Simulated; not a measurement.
A structure relaxed at B3LYP-D4/def2-SVP, charge 0, singlet:

```xyz
14

B     1.1860   -0.0075   -0.7723
B    -1.1436   -0.4996    0.6676
B     0.5935   -0.9650    0.6305
B     0.1750    0.7175    0.5284
C    -0.0563    0.7697   -1.2026
C    -1.2473    0.5182   -0.4665
F     1.2987   -1.6627    1.5331
H     0.0126    1.6795   -1.8063
H     2.3331    0.1961   -1.0428
H    -1.8994   -0.6979    1.5731
H     0.4358    1.6236    1.2600
H    -2.0675    1.2401   -0.5207
H     0.9609   -1.2931   -0.6673
H    -0.5815   -1.6189    0.2860
```

Problem. Give its formula, name or SMILES and point group.

Solution. nido-2,3-C2B4H8 (F for H, site b on B) (C2H7B4F). Point group Cs (tolerance 0.1 Å).

Problem. Summarise the bond lengths by kind (pairs closer than 1.2 times the sum of covalent radii, bridged metal pairs left out).

Solution. 5 × B–B 1.74 to 1.80 Å; 4 × B–C 1.53 to 1.75 Å; 1 × C–C 1.42 Å; 1 × B–F 1.34 Å; 5 × B–H 1.19 to 1.31 Å; 2 × C–H 1.09 Å.

Another isomer (singlet) lies 0.05 eV lower at PBE0-D4/def2-TZVP; other spin states weren't run for this one.

Time and hardware: the B3LYP-D4/def2-SVP relaxation behind this (14 atoms in its input) needed 15 s of wall time on 4 threads of Arm Neoverse V1. Launch command: `dft run in.yaml --threads 4 --pin off --events-out ev --progress --plain --max-ram 4787MiB`. The host was shared, so the time is rough. The program was a development build.
